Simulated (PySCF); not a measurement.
C3H5ClSi, SMILES C=C=C[SiH2]Cl. Heavy atoms are numbered as in [CH2:1]=[C:2]=[CH:3][SiH2:4][Cl:5]. Hydrogens are named by the atom that carries them.

Geometry: PBE0-D3(BJ)/def2-SVP. The structure was generated by enumeration, and PubChem lists no compound with its InChIKey, so it may never have been made. One conformer was computed; it need not be the lowest.

All values below come from PBE/def2-TZVP in PySCF.

ESP charges are fitted to the potential on shells at 1.4 to 2.0 van der Waals radii. Atomic charges (e), one atom of each kind:

```csv
atom,meta-Löwdin,IAO,ESP fit,Löwdin
C1 (CH2),-0.33,-0.39,-0.64,-0.21
C2,0.08,0.08,0.24,-0.09
C3 (CH),-0.42,-0.50,-0.35,-0.29
Si4 (SiH2),0.66,0.80,0.25,-0.01
Cl5,-0.29,-0.31,-0.15,0.21
H on C1,0.15,0.18,0.25,0.14
H on C3,0.16,0.19,0.19,0.16
H on Si4,-0.08,-0.11,-0.02,-0.02
```

Computed Mayer and Wiberg (Löwdin basis) orders of the bonds:
```csv
bond,Mayer,Wiberg
C1–C2,1.95,2.17
C2–C3,1.89,2.07
C3–Si4,0.96,1.15
Si4–Cl5,1.16,1.82
```
